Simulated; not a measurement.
`[GeH3]/[CH]=[N]/[InH2]` + `OCF` → `FC[O][GeH3]` + `C=[N][InH2]` at 500 K and 1 bar (ligand exchange at a Ge–C bond).

Computed with an electronic-structure code on PBE0-D4/def2-TZVP structures; ΔE is electronic, products minus reactants. CBS: MP2 limit from def2 TZ/QZ plus the TZ coupled-cluster correction, frozen cores. def2 core potentials past Kr. For Ge, In outer-core shells are correlated without core-valence functions, which leaves a few kJ/mol of doubt a bond. Scalar relativity is left out up to krypton. One conformer a species, not always the lowest.

```json
{"species": "`[GeH3]/[CH]=[N]/[InH2]`", "CCSD(T)/CBS energy (Eh)": "-2362.21531", "H − E (kJ/mol)": "192.8", "S (J/(mol·K))": "458.1"}
{"species": "`OCF`", "CCSD(T)/CBS energy (Eh)": "-214.81254", "H − E (kJ/mol)": "142.5", "S (J/(mol·K))": "286.9"}
{"species": "`FC[O][GeH3]`", "CCSD(T)/CBS energy (Eh)": "-2292.13314", "H − E (kJ/mol)": "192.4", "S (J/(mol·K))": "379.4"}
{"species": "`C=[N][InH2]`", "CCSD(T)/CBS energy (Eh)": "-284.90922", "H − E (kJ/mol)": "141.1", "S (J/(mol·K))": "356.8"}
```

H − E and S are ideal-gas, rigid-rotor, harmonic terms from PBE0-D4/def2-TZVP, for one conformer and one mirror image of each species. 1 Eh = 2625.50 kJ/mol, R = 8.31446 J/(mol·K).

**Question.** By hand: ΔE, ΔH, ΔS and ΔG.

**Answer.** ΔE = (-2292.13314) + (-284.90922) − (-2362.21531) − (-214.81254) = -0.01451 Eh = -38.1 kJ/mol. Δ(H − E) = 192.4 + 141.1 − 192.8 − 142.5 = -1.8, so ΔH = -39.9 kJ/mol. ΔS = 379.4 + 356.8 − 458.1 − 286.9 = -8.8 J/(mol·K). ΔG = -39.9 − 500 × (-8.8)/1000 = -35.5 kJ/mol.

**Question.** By hand: the equilibrium constant, and the temperature at which ΔG would vanish if ΔH and ΔS stayed fixed.

**Answer.** log₁₀ K = −ΔG/(RT ln 10) = 3.7. ΔG = 0 at ΔH/ΔS = 4534 K, far beyond where these terms or the molecules hold.

The number of gas molecules stays the same, so ΔS is small and ΔH decides. A doubt of 5 kJ/mol in ΔE shifts log₁₀ K by 0.5 here. Other conformers and mirror images would add mixing entropy, several J/(mol·K) or more a flexible species. Modes under 60 cm⁻¹, often nearly free rotors, make the harmonic entropy too high. These are equilibria of isolated gas molecules and say nothing of rates. Largest T1 diagnostic: 0.015 (customary marks: 0.02 for closed shells, 0.045 for open ones).

Wall-clock times of runs on species here (6 to 10 atoms): PBE0-D4/def2-TZVP relaxation (4 runs), 6.5 to 25 s each; PBE0-D4/def2-TZVP vibrational analysis (4 runs), 24 to 74 s each. They ran on 2 to 4 threads of AMD EPYC 7B13 or AMD EPYC 9R45 (where recorded). Some hosts were shared with other jobs. The program was a development build.
